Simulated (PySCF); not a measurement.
Telling isomers of C8H10F2 apart by NMR

All values are calculated (PySCF 2.14.0 with density-fitted response routines): geometry from GFN2-xTB, NMR shieldings at PBE0/pcSseg-1/GIAO. No relativistic terms, isolated molecule, single conformer, rapidly exchanging positions averaged.

Chemical shifts δ = σref − σ; $^{1}$H (σref 31.72) and $^{13}$C (σref 186.93) vs TMS, all at this level. Splittings of carbon signals by F and P are missing where no couplings were computed. Where no couplings were computed, multiplicities follow the n + 1 count of equivalent neighbours, and m marks all less simple cases (inequivalent or close neighbours, rings, F or P nearby). Shifts are as computed. Against solution values, carbons near 30 ppm lie about +3 ppm off and those near 130 ppm about +5 ppm. Of 1309 compounds with measured shifts, 239 miss one by over three times the rms of a fit or turn the order of signals round; such compounds aren't used in these exercises.

(1) Tabulate the signals of `C=C[C@@H]1[C@@]2(F)CC[C@]1(F)C2`, `CC#C[C@@H](F)/C=C/[C@@H](C)F`, `F[C@@H]1CC=C1[C@H](F)C1CC1` and their relative energies.

(2) What is the quickest way to tell CC#C[C@@H](F)/C=C/[C@@H](C)F from F[C@@H]1CC=C1[C@H](F)C1CC1?

(3) What is the quickest way to tell C=C[C@@H]1[C@@]2(F)CC[C@]1(F)C2 from CC#C[C@@H](F)/C=C/[C@@H](C)F?

(4) What is the quickest way to tell C=C[C@@H]1[C@@]2(F)CC[C@]1(F)C2 from F[C@@H]1CC=C1[C@H](F)C1CC1?

Answers

(1) 
```tsv
SMILES	carbon types	δC	δH	E rel. (kcal/mol)
C=C[C@@H]1[C@@]2(F)CC[C@]1(F)C2	2×C 2×CH 4×CH2	140.0, 127.5, 92.9, 68.6, 46.2, 36.1	6.48 (m, 1H), 5.70 (m, 1H), 5.68 (m, 1H), 2.71 (m, 1H), 2.69 (m, 1H), 1.99 (m, 2H), 1.96 (m, 2H), 1.96 (m, 1H)	0.0
CC#C[C@@H](F)/C=C/[C@@H](C)F	2×C 4×CH 2×CH3	136.6, 132.7, 94.1, 92.9, 85.0, 81.1, 24.3, 4.8	6.02 (m, 1H), 5.96 (m, 1H), 5.94 (m, 1H), 5.49 (m, 1H), 2.08 (s, 3H), 1.44 (m, 3H)	24.0
F[C@@H]1CC=C1[C@H](F)C1CC1	1×C 4×CH 3×CH2	160.7, 140.3, 98.4, 90.1, 39.6, 21.2, 8.7, 1.9	6.60 (m, 1H), 5.43 (m, 1H), 4.10 (m, 1H), 2.84 (m, 1H), 2.75 (m, 1H), 1.09 (m, 1H), 0.73 (m, 1H), 0.47 (m, 1H), 0.40 (m, 1H), 0.39 (m, 1H)	20.9
```

Energies are electronic energies at PBE0/pcSseg-1 on these geometries, without zero-point or thermal terms, each for the one conformer computed, which needn't be the lowest.

(2) Both give the same number of carbon signals, but DEPT or the intensities differ. The first has an alkyne carbon (C) at 94.1 ppm, the second a fully substituted alkene carbon (C) at 160.7 ppm. Their most deshielded carbons lie at 136.6 and 160.7 ppm. In the proton spectra the most deshielded non-exchanging signals are 6.02 (m, 1H) and 6.60 (m, 1H).

(3) Count the carbon signals: 6 against 8. The first has a terminal =CH2 carbon at 127.5 ppm, the second a methyl carbon (CH3) at 24.3 ppm. Their most deshielded carbons lie at 140.0 and 136.6 ppm. In the proton spectra the most deshielded non-exchanging signals are 6.48 (m, 1H) and 6.02 (m, 1H).

(4) Count the carbon signals: 6 against 8. The first has a terminal =CH2 carbon at 127.5 ppm, the second a fully substituted alkene carbon (C) at 160.7 ppm. Their most deshielded carbons lie at 140.0 and 160.7 ppm.

Run times: 3 timed runs behind this (PBE0/pcSseg-1 NMR shielding; inputs of 20 atoms) took 38 to 83 s of wall time each, on one thread of Arm Neoverse N1 or Arm Neoverse V2. The hosts were shared, so the times are rough.
